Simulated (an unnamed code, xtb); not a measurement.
Species: dibromoborane, sum formula BHBr2 (charge 0, singlet). SMILES: BrBBr

Atoms: B1, Br2, Br3, H4. Bonds: B1-Br2, B1-Br3, B1-H4.

Optimised bond lengths (Å) and angles (degrees) at several levels: GFN1-xTB with xtb; GFN2-xTB with xtb; B3LYP-D3(BJ)/def2-TZVP with the unnamed code.

```tsv
coordinate	GFN1-xTB	GFN2-xTB	B3LYP-D3(BJ)/def2-TZVP
B1-Br2	1.939	1.860	…
B1-H4	1.179	1.172	…
Br2-B1-Br3	120.4	120.3	…
Br2-B1-H4	119.8	119.8	…
```

**Question.** Some entries are withheld; supply them.

**Answer.** 
- B1-Br2, B3LYP-D3(BJ)/def2-TZVP: 1.902
- B1-H4, B3LYP-D3(BJ)/def2-TZVP: 1.180
- Br2-B1-Br3, B3LYP-D3(BJ)/def2-TZVP: 121.6
- Br2-B1-H4, B3LYP-D3(BJ)/def2-TZVP: 119.2
